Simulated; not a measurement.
Values are calculated unless marked as measured or tabulated.
Exchange energies: the exact (Fock) value of the Kohn-Sham orbitals and density-functional approximations, in hartree. Species: Mg [Ne] 3s2; Co4+ [Ar] 3d5. Level of theory: non-relativistic Kohn-Sham, LDA (Slater exchange, Perdew-Wang correlation), spin-polarised, spherical densities, point nucleus (a radial shooting solver on a logarithmic mesh with Libxc functionals). Every spin shell is full or empty, so the densities are truly spherical. Functionals are evaluated on that one density, not self-consistently.

| functional | Mg | Co4+ |
|---|---|---|
| exact | -15.9138 | -56.5562 |
| LDA | -14.563 | -52.893 |
| B88 | -15.945 | -56.574 |
| PBE | -15.860 | -56.281 |
| PBEsol | -15.349 | -54.912 |
| RPBE | -15.968 | -56.494 |
| PW91 | -15.925 | -56.525 |
| PW86 | -16.051 | -56.662 |
| OPTX | -15.928 | -56.873 |
| AM05 | -14.752 | -53.272 |
| B86b | -15.966 | -56.585 |
| G96 | -15.948 | -56.696 |
| TPSS | -15.990 | -56.576 |
| revTPSS | -15.891 | -56.166 |
| MS2 | -15.973 | -56.414 |
| MVS | -15.898 | -56.524 |

Run times: of two timed runs behind this, the shorter needed 0.19 s of wall time and the longer 0.22 s, on one thread (processor not recorded).
